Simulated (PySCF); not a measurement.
Species: GeH3PH2, GeH₅P.
SMILES: `[GeH3][PH2]`

The closed-shell ground state was solved at several levels (PySCF, density fitting, gas phase). Isolated species at its PBE0-D3(BJ)/def2-SVP geometry, gas phase. Relativistic effects, spin–orbit coupling among them, are left out although an element past zinc is present.

```json
{"level": "B97-2/pcSseg-2", "basis functions": "176", "total energy (Eh)": "-2421.9775", "HOMO (eV)": "-7.34", "LUMO (eV)": "-0.13", "gap (eV)": "7.21", "dipole (D)": "0.72"}
{"level": "PBE0/pcSseg-1", "basis functions": "90", "total energy (Eh)": "-2420.7206", "HOMO (eV)": "-7.60", "LUMO (eV)": "0.21", "gap (eV)": "7.81", "dipole (D)": "0.93"}
```

**Question.** Estimate the row for PBE0/def2-SVPD, a basis of 102 functions; the other rows only guide the guess.

**Answer.** Total energy -2420.5908 Eh, HOMO -7.55 eV, LUMO -0.17 eV, gap 7.38 eV, dipole 0.69 D.

**Question.** Over all these levels, which gives the widest orbital gap and which the narrowest?

**Answer.** PBE0/pcSseg-1 (global hybrid, 25 % exact exchange) has the widest, 7.81 eV, and B97-2/pcSseg-2 (global hybrid, 21 % exact exchange) the narrowest, 7.21 eV. Functional and basis both differ between the two, so the spread mixes both effects.

**Question.** How far do the dipole and the HOMO energy spread over the levels?

**Answer.** The dipole runs from 0.69 to 0.93 D (mean 0.78 D) and the HOMO from -7.60 to -7.34 eV.

Wall time of the runs with 7 atoms in the input: PBE0/pcSseg-1 NMR shielding, 3.8 s; TDDFT PBE0/def2-SVPD, 7.6 s; B97-2/pcSseg-2 NMR shielding, 7.8 s. They ran on one thread of Arm Neoverse V2. The times give a sense of scale, and aren't a controlled comparison. The hosts were shared, so the times are rough.
